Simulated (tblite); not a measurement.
Species: C₁₃H₉NS.
Cartesian coordinates in Å at the GFN2-xTB level; atoms count from 1:
```
atom  x, y, z in Å
S1    -4.6958   -1.8191    0.7783
C2    -3.0678   -1.8325    0.8915
C3    -2.1922   -0.8302    0.3662
C4    -2.7324    0.3113   -0.3227
C5    -1.8224    1.1811   -0.7909
C6    -0.4115    1.0226   -0.6183
C7     0.1278   -0.0455    0.0402
N8     1.4915   -0.2448    0.2234
C9     2.0899   -0.9798    1.2107
C10    3.4415   -0.9077    1.0484
C11    3.6845   -0.1048   -0.0891
C12    2.4716    0.2933   -0.5660
C13   -0.8240   -0.9832    0.5271
C14   -0.2168    2.3184   -1.3431
C15   -1.5429    2.4732   -1.5116
H16   -2.5982   -2.6682    1.4040
H17   -3.8007    0.4071   -0.4300
H18    1.5192   -1.4685    1.9747
H19    4.1809   -1.3737    1.6688
H20    4.6431    0.1457   -0.4979
H21    2.2257    0.8890   -1.4215
H22   -0.4604   -1.8668    1.0307
H23    0.6521    2.8926   -1.5998
H24   -2.1743    3.2103   -1.9657
```

The geometry is computed with GFN2-xTB (gas phase).

Take the most abundant isotopes and a rigid rotor. The values belong to one conformer with, in the numbering `[S:1]=[CH:2][c:3]1[cH:4][c:5]2[c:6]([c:7](-[n:8]3[cH:9][cH:10][cH:11][cH:12]3)[cH:13]1)[CH:14]=[CH:15]2`, S1–C2–C3–C4 0°, C6–C7–N8–C9 156°.

Task: What are A, B and C (MHz)?

Result: Ia = 500.77, Ib = 1533.75, Ic = 2017.05 u·Å²; 505379 MHz·u·Å²/I gives A = 1009, B = 329.5, C = 250.6 MHz.

Task: What kind of rotor is it?

Result: An asymmetric top. Ray's parameter κ = (2B − A − C)/(A − C) = -0.792; −1 is the prolate and +1 the oblate limit.

Task: What does the inertial defect say?

Result: Not planar: Δ = Ic − Ia − Ib = -17.47 u·Å². For a rigid frame Δ = −2 Σ m c², so Σ m c² = 8.74 u·Å² lies off the ab plane: 2.00 from hydrogen and 6.73 from heavier atoms. The atom farthest from that plane is 0.83 Å away.

Task: Give the other two planar moments, Paa and Pbb, and the rms extents of the mass along the axes.

Result: Paa = Σ m a² = (Ib + Ic − Ia)/2 = 1525.02 and Pbb = Σ m b² = (Ia + Ic − Ib)/2 = 492.03 u·Å². With the mass M = 211.05 u, the rms extents √(P/M) along a, b and c are 2.69, 1.53, 0.20 Å.

Task: Where do the levels up to J = 5 lie, in cm⁻¹?

Result: Above 0(0,0):
J = 1: 1(0,1) 0.0193, 1(1,1) 0.0420, 1(1,0) 0.0447
J = 2: 2(0,2) 0.0578, 2(1,2) 0.0781, 2(1,1) 0.0860, 2(2,1) 0.1540, 2(2,0) 0.1542
J = 3: 3(0,3) 0.1150, 3(1,3) 0.1321, 3(1,2) 0.1478, 3(2,2) 0.2120, 3(2,1) 0.2131, 3(3,1) 0.3321, 3(3,0) 0.3321
J = 4: 4(0,4) 0.1903, 4(1,4) 0.2038, 4(1,3) 0.2300, 4(2,3) 0.2893, 4(2,2) 0.2924, 4(3,2) 0.4099, 4(3,1) 0.4100, 4(4,1) 0.5775, 4(4,0) 0.5775
J = 5: 5(0,5) 0.2831, 5(1,5) 0.2931, 5(1,4) 0.3323, 5(2,4) 0.3855, 5(2,3) 0.3926, 5(3,3) 0.5073, 5(3,2) 0.5076, 5(4,2) 0.6747, 5(4,1) 0.6747, 5(5,1) 0.8902, 5(5,0) 0.8902

Its GFN2-xTB frequencies are all real (lowest 47 cm⁻¹). These are rigid-rotor constants of the computed structure; measured ground-state constants (B0) also hold zero-point vibration.

On one thread, Arm Neoverse V2 (aarch64) (shared host), this took 1.7 s of wall time. This is the geometry optimisation.
